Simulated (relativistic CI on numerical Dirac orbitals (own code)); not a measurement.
## Radial parameters of No IV

Method of calculation: Dirac-Coulomb-Breit CI, KLI orbitals optimised for each configuration, model QED (radiative potential, 1s self-energy scaled to tabulated hydrogen-like ionisation energies), valence Slater integrals scaled by 0.85, P86 correlation energy added to each configuration (own radial code, finite nucleus).

Slater integrals F^k, G^k are unscaled and averaged over j, outside the closed core [Xe] 4f14 5d10 6s2; ζ comes from projecting the Hamiltonian with its Breit term on Σ l·s of the shell.

- 5f¹³6p⁶: ζ(5f) = 5229.4 cm⁻¹; <r>(5f) = 1.01, <r^2>(5f) = 1.232 (bohr units).
- 5f¹²6p⁶7s: F^2(5f,5f) = 101510, F^4(5f,5f) = 66624, F^6(5f,5f) = 49060, ζ(5f) = 5470.9, G^3(5f,7s) = 4921.6 cm⁻¹; <r>(5f) = 0.9827, <r^2>(5f) = 1.155, <r>(7s) = 2.831, <r^2>(7s) = 8.899 (bohr units).
- 5f¹²6p⁶6d: F^2(5f,5f) = 101120, F^4(5f,5f) = 66336, F^6(5f,5f) = 48836, ζ(5f) = 5478.8, F^2(5f,6d) = 34626, F^4(5f,6d) = 17759, G^1(5f,6d) = 16368, G^3(5f,6d) = 13029, G^5(5f,6d) = 10033, ζ(6d) = 2854.5 cm⁻¹; <r>(5f) = 0.9857, <r^2>(5f) = 1.164, <r>(6d) = 2.19, <r^2>(6d) = 5.463 (bohr units).

In this model ζ of a weakly bound d, f or g electron outside closed shells comes out too small, for d by up to a factor of two or three and at times with the wrong sign; that of an outer p electron is too small as well.

For a near-neutral ion this model can misplace configurations by up to about 10,000 cm⁻¹ (more where the count of f electrons changes) and terms by 10 to 25 % of their spread. Rates follow the energies as ν³ (E1, M1) or ν⁵ (E2), so they and the lifetimes can be off by large factors. The fine structure of a lone outer electron comes out too small, for d and f at times inverted, and misplaced configurations move strength between like terms.

Averages of the first 10 configurations, taken without configuration mixing, which lowers the lowest level and can move excited configurations by several eV; other configurations of the list can lie among them:

| Configuration | Parity | States | Average energy above the lowest level (eV) |
| --- | --- | --- | --- |
| 5f¹³6p⁶ | odd | 14 | 1.0 |
| 5f¹²6p⁶7s | even | 182 | 13.9 |
| 5f¹²6p⁶6d | even | 910 | 13.8 |
| 5f¹²6p⁶7p | odd | 546 | 21.5 |
| 5f¹³6p⁵6d | even | 840 | 35.0 |
| 5f¹²6p⁶5g | even | 1638 | 35.5 |
| 5f¹⁴6p⁵ | odd | 6 | 23.9 |
| 5f¹²6p⁶8s | even | 182 | 28.4 |
| 5f¹²6p⁶7d | even | 910 | 29.2 |
| 5f¹²6p⁶6f | odd | 1274 | 30.4 |

Run time: the calculation behind this took 4.7 s on one thread (processor not recorded).
